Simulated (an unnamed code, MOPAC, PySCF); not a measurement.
Positional isomers: cyclohexane boryl+boryl. All species are isolated molecules in the gas phase. One relaxed conformer stands for each flexible species; it need not be the lowest. Strings in code marks are SMILES.

Quantity: electronic energy of isomers of C6H14B2 relative to `BC1(B)CCCCC1`, in kcal/mol. Semi-empirical values (MOPAC) are differences of heats of formation.

Level 1: frozen-core MP2/cc-pVDZ // B3LYP-D3(BJ)/def2-SVP (unnamed code)
Level 2: SVWN5/6-31G* // B3LYP-D3(BJ)/def2-SVP (PySCF)
Level 3: HF/cc-pVDZ // B3LYP-D3(BJ)/def2-SVP (unnamed code)
Level 4: PM3 // B3LYP-D3(BJ)/def2-SVP (MOPAC)

| species | level 1 | level 2 | level 3 | level 4 |
|---|---|---|---|---|
| `B[C@@H]1CCCC[C@@H]1B` | 3.01 | 4.05 | 0.61 | -0.33 |
| `B[C@@H]1CCC[C@@H](B)C1` | 3.68 | 4.83 | 0.82 | 0.42 |
| `B[C@@H]1CCC[C@H](B)C1` | 3.98 | 4.86 | 0.31 | 0.58 |
